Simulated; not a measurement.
Tuning the range parameter of LC-ωPBE so that −HOMO meets the ionisation energy; basis def2-SVP. System: W(NH)2(OSiMe3)2 (C₆H₂₀N₂O₂Si₂W). Charge 0, multiplicity 1. Geometry: PBE-D4/def2-SVP. The ionised state is a doublet.

Geometry of the singlet:

```xyz
33

W     0.017   -0.012   -1.475
N     1.381    1.054   -1.069
H     2.150    1.669   -1.349
N    -0.195   -0.114   -3.227
H    -0.077    0.021   -4.232
O    -1.550    0.740   -0.698
Si   -2.007    2.142    0.166
C    -0.881    2.287    1.669
C    -3.807    1.896    0.657
C    -1.790    3.614   -0.991
H    -1.100    3.203    2.257
H     0.179    2.328    1.343
H    -0.998    1.412    2.341
H    -3.922    0.998    1.297
H    -4.190    2.771    1.221
H    -4.444    1.759   -0.240
H    -0.729    3.702   -1.303
H    -2.407    3.491   -1.905
H    -2.085    4.565   -0.501
O     0.411   -1.748   -0.799
Si    1.594   -2.494    0.184
C     1.636   -1.571    1.827
C     3.246   -2.359   -0.710
C     1.054   -4.283    0.399
H     0.649   -1.618    2.334
H     1.885   -0.503    1.657
H     2.394   -1.997    2.516
H     3.496   -1.293   -0.885
H     4.068   -2.815   -0.120
H     3.204   -2.868   -1.695
H     0.058   -4.339    0.883
H     0.985   -4.793   -0.583
H     1.775   -4.844    1.030
```

In the def2 sets W takes a core potential; there is no spin–orbit coupling.

| ω (1/bohr) | HOMO (eV) | LUMO (eV) | vertical IE (eV) | HOMO + IE (eV) |
| --- | --- | --- | --- | --- |
| 0.1 | -7.21 | 0.08 | 8.30 | 1.08 |
| 0.15 | -7.82 | 0.59 | 8.49 | 0.67 |
| 0.2 | -8.34 | 0.96 | 8.67 | 0.34 |
| 0.3 | -9.16 | 1.40 | 8.93 | -0.23 |

Q: Where does the tuning condition hold?

A: Near ω = 0.26 bohr⁻¹, by linear interpolation.

Timing: 8 timed runs behind this (inputs of 33 atoms) took 4.7 to 15 s of wall time each (median 7.5 s), on one NVIDIA H100 GPU, with 2 threads of AMD EPYC 7R13. Launch command: `dft run in.yaml --threads 2 --pin off --events-out ev --progress --plain --max-ram 32768MiB --backend cuda --devices 0, --max-vram 18GiB`. The hosts and some GPUs were shared, so the times are rough. The program was a development build.
